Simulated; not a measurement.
A geometry relaxed with B3LYP-D3(BJ)/def2-TZVP, charge 0, multiplicity 1:

```xyz
6

N     -0.6894     0.0076    -0.0812
C      0.6577    -0.0101     0.0756
O      1.4004    -0.8321    -0.4096
H     -1.2565     0.7175     0.3471
H     -1.1305    -0.7056    -0.6389
H      1.0182     0.8228     0.7070
```

Write the SMILES and the bond lengths and angles.

`NC=O`
Bonded distances (Å): N1–C2 1.356, N1–H4 1.004, N1–H5 1.007, C2–O3 1.209, C2–H6 1.106. Bond angles (°): C2–N1–H4 121.4, C2–N1–H5 119.3, H4–N1–H5 119.3, N1–C2–O3 124.9, N1–C2–H6 112.3, O3–C2–H6 122.7.
